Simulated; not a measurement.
The numbers below are computed, except where a source is named.
Polarisability of neutral mendelevium, [Rn] 5f13 7s2, at imaginary frequency. Level of theory: non-relativistic Kohn-Sham, PBE, spin-unpolarised, spherical densities, point nucleus; relativity is left out, which matters for an element this heavy (a radial shooting solver on a logarithmic mesh with Libxc functionals). Response by self-consistent Sternheimer equations with the Hartree and adiabatic LDA kernel.

| w (hartree) | alpha1(iw) (bohr^3) |
|---|---|
| 0.00266 | 224.6 |
| 0.0143 | 220.1 |
| 0.0360 | 197.9 |
| 0.0697 | 150.0 |
| 0.118 | 94.65 |
| 0.186 | 54.16 |
| 0.280 | 30.94 |
| 0.413 | 18.60 |
| 0.605 | 11.81 |
| 0.892 | 7.660 |
| 1.35 | 4.814 |
| 2.12 | 2.787 |
| 3.59 | 1.403 |
| 6.94 | 0.5418 |
| 17.5 | 0.1223 |

Static values: alpha1 = 224.8 bohr^3 (33.31 angstrom^3; uncoupled 437.1). C6 = 3926, triple-dipole C9 = 637700 atomic units. One-pole (London) frequency 4 C6 / (3 alpha1^2) = 0.104 hartree, against 0.124 for minus the highest occupied eigenvalue. Recommended static value: 109 bohr^3 (Schwerdtfeger and Nagle, 2023 table).

Beside tabulated values, note that spin-unpolarised runs miss the spin-polarisation part of the exchange energy of open shells.

The run behind this took 1.1 s on one thread (processor not recorded).
